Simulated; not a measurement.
Results at the PBE0-D4/def2-TZVP geometry: HOMO energy (ωB97M-V/def2-TZVPP) -9.71 eV; HOMO energy (PBE/def2-TZVPP) -6.12 eV; HOMO–LUMO gap (PBE/def2-TZVPP) 5.78 eV.

Each molecule was computed in one conformer, which needn't be the lowest.

Task: Which molecule gave them?
A. `C[SiH](N)NC#N`
B. `[AlH2][C@H]1[SiH2][Si@@H]1S`
C. `C=N[SiH](N)Cl`
D. `CS[SiH2]O`

Result: A. The others give `CS[SiH2]O`: -9.28, -5.87, 5.23; `[AlH2][C@H]1[SiH2][Si@@H]1S`: -8.47, -5.50, 3.31; `C=N[SiH](N)Cl`: -9.62, -5.90, 3.72.

Wall times of runs on species here: PBE0-D4/def2-TZVP vibrational analysis (2 runs), 2.2 to 3 min each. They ran on 2 to 4 threads of Arm Neoverse V1 or Arm Neoverse V2. Shared hosts; development build.
